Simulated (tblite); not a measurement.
C₅H₃FN₂O.
SMILES: `Cc1nc(C#N)c(F)o1`

All values are computed: GFN2-xTB (tblite) harmonic vibrations without scaling, gas phase. Errors from tens to a few hundred cm⁻¹ against measured bands are possible.

Harmonic wavenumbers (cm⁻¹): 73.6, 122.2, 131.3, 207.0, 257.0, 324.0, 391.2, 497.8, 523.9, 580.3, 621.7, 628.6, 665.1, 809.2, 947.2, 1026.0, 1029.9, 1142.8, 1241.1, 1255.8, 1358.3, 1385.3, 1436.5, 1438.8, 1595.5, 1611.8, 2390.3, 3015.0, 3026.4, 3077.6.

A = 2954, B = 1326, C = 920.2 MHz; mass 126.023 u (most abundant isotopes); point group Cs, symmetry number 1.

Task: Zero-point energy?

Result: Half the sum of the wavenumbers: 16406 cm⁻¹ = 46.91 kcal/mol.

Task: Give the ideal-gas entropy at 500 K and 1 bar in the rigid-rotor, harmonic-oscillator model (classical rotation).

Result: Translation 43.00, rotation 30.42, vibration 33.77: S = 107.2 cal/(mol K).

Task: And Cp and H(500 K) − H(0)?

Result: Cp = 40.93 cal/(mol K), of which vibrations give 32.98 (their classical limit is 30 R = 59.6); H(500 K) − H(0) = 12.83 kcal/mol without the zero-point energy, 8.85 from vibrations.

Task: What must be added to the electronic energy to get the Gibbs energy at 500 K and 1 bar?

Result: ZPE + [H(500 K) − H(0)] − T·S = 46.91 + 12.83 − 53.60 = 6.14 kcal/mol.

Task: How do the functions run with temperature in this model?

Result: 
| T (K) | S (cal/(mol K)) | Cp (cal/(mol K)) | H − H(0) (kcal/mol) | G − H(0) (kcal/mol) | ln q(vib) |
| --- | --- | --- | --- | --- | --- |
| 50 | 56.5 | 11.1 | 0.45 | -2.38 | 0.18 |
| 100 | 65.5 | 15.4 | 1.11 | -5.44 | 0.87 |
| 298.15 | 89.0 | 29.7 | 5.63 | -20.91 | 4.41 |
| 373.15 | 96.2 | 34.4 | 8.03 | -27.86 | 5.79 |
| 750 | 125.6 | 49.7 | 24.25 | -69.95 | 12.37 |
| 1000 | 140.7 | 55.0 | 37.39 | -103.30 | 16.26 |

q(vib) and H(0) count from the zero-point level.

Task: Which modes carry the vibrational entropy at 500 K?

Result: 73.6 cm⁻¹: 5.08; 122.2 cm⁻¹: 4.07; 131.3 cm⁻¹: 3.93; 207.0 cm⁻¹: 3.05; 257.0 cm⁻¹: 2.63; 324.0 cm⁻¹: 2.20 cal/(mol K); the other 24 give 12.82 together.

Hindered rotation and anharmonicity are outside this model.

Hardware: one thread of an Intel Xeon at 2.70 GHz, no GPU, shared host. Cost: 0.46 s. The figure is for the frequency step alone.
